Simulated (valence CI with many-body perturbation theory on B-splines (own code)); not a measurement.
The numbers below are computed, except where a source is named.
Og LXXXVIII: what the settings do

Level of theory: relativistic CI+MBPT: three valence electrons over a frozen Dirac-Fock core [Ar] 3d10, a basis of 6 s, 6 p, 5 d, 3 f, 1 g functions for each j, with the one-electron correlation potential Σ1 (screened to all orders), the two-electron term Σ2, the three-electron term Σ3, Breit, model QED; selected single and double excitations, second order for the rest (own B-spline code, finite nucleus).

The last digits are not significant, and no measured levels were compared; by estimate large intervals hold to a few tenths of a per cent, small ones and those within an open d or f shell to about a per cent. The start configuration was taken from a lighter ion of the sequence.

The reference run has the lowest level (4s^2 4p1/2) J=1/2 and an ionisation energy of 9137.23 eV. Its largest variational space holds 2729 state functions.

Levels are named by their leading jj configuration (3d3/2^4 stands for four electrons in 3d with j = 3/2), which in mixed levels can hold well under half, so a name can repeat and another be missing. Letters in brackets count levels of one name in rising energy.

Changed runs:
A. orbitals per symmetry with explicit Σ2 and valence Breit (the others get mean screening factors) 5 → 1; scale of Σ1 1 → 0.9
B. Breit term on → off; QED terms on → off
C. correlating orbitals by l 3 3 3 2 1 → 4 4 3 0 0; scale of Σ1 1 → 0; scale of Σ2 1 → 0; three-electron term on → off
D. logarithmic knot step 0.27 → 0.8 (bad on purpose)

Excitation energies of the reference run in cm⁻¹, and shifts in cm⁻¹:

```tsv
Level	Reference	A	B	C	D
(4s 4p1/2^2) J=1/2	1794080	+328	-13783	+4337	-5174
(4s^2 4p3/2) J=3/2	10731400	-684	+117657	-13033	+1076
(4s 4p1/2 4p3/2) J=3/2 [a]	12291200	-392	+105220	-15540	-4044
(4s 4p1/2 4p3/2) J=5/2	12432500	-540	+109462	-11368	-4053
(4s 4p1/2 4p3/2) J=3/2 [b]	12596900	-494	+108330	-5909	-3880
(4s 4p1/2 4p3/2) J=1/2	12622100	-482	+106251	-2770	-4042
(4s^2 4d3/2) J=3/2	13419000	-338	+141147	+2145	+619
(4p1/2^2 4p3/2) J=3/2	14389900	-117	+94540	-781	-8973
(4s 4p1/2 4d3/2) J=3/2 [a]	14843100	+29	+127227	-8576	-4402
(4s 4p1/2 4d3/2) J=5/2	14986300	-103	+131772	-4939	-4338
(4s 4p1/2 4d3/2) J=1/2	15186400	-24	+127809	+5174	-4347
(4s^2 4d5/2) J=5/2	15196600	-549	+162340	-3066	+937
Ionisation energy (eV)	9137.23	-0.25	+25.85	-3.62	+0.12
```

Run times: 5 timed runs behind this took 23 to 33 s of wall time each (median 29 s), on one thread of Arm Neoverse N1. The hosts were shared, so the times are rough.
